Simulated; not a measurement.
Relaxations of different proposals for one formula. Boroxine, drawn as B1OBOBO1. Multiplicity 1 throughout.

Atoms are numbered as in this geometry, which each start damages in one way:

```xyz
9

B     -0.6285     1.1797     0.2559
O     -1.3386     0.0182     0.2349
B     -0.7126    -1.1599    -0.0290
O      0.6304    -1.1787    -0.2421
B      1.3440    -0.0211    -0.2176
O      0.7119     1.1596     0.0247
H     -1.1714     2.1934     0.4714
H     -1.3299    -2.1536    -0.0787
H      2.4947    -0.0375    -0.4194
```
Charge 0, spin multiplicity 1.

Method: PBE0/def2-TZVP, restricted as run.

|  | start | first stationary point | final structure | point group | ΔE (kcal/mol) |
|---|---|---|---|---|---|
| A | every atom displaced at random, sigma 0.10 A | minimum | same bonds | D3h | 0.0 |
| B | all coordinates scaled by 0.88 | minimum | same bonds | D3h | 0.0 |
| C | every atom displaced at random, sigma 0.30 A | minimum | same bonds | D3h | 0.0 |
| D | positions of B3 and O4 exchanged | minimum | OB1BOBO1 | Cs | 43.4 |
| E | all coordinates scaled by 1.25 | minimum | same bonds | D3h | 0.0 |

ΔE is the electronic energy of the final structure above the lowest one found. Bonds are judged by distance (1.2 times the sum of covalent radii, 1.32 for bridging hydrogen, 1.5 where pieces are held stiffly; atoms across a flat four-ring of two O, N, S or halogen bridges, and doubly bridged s-block atoms, are not joined). An optimiser finds the nearest stationary point, so a lower structure may exist.
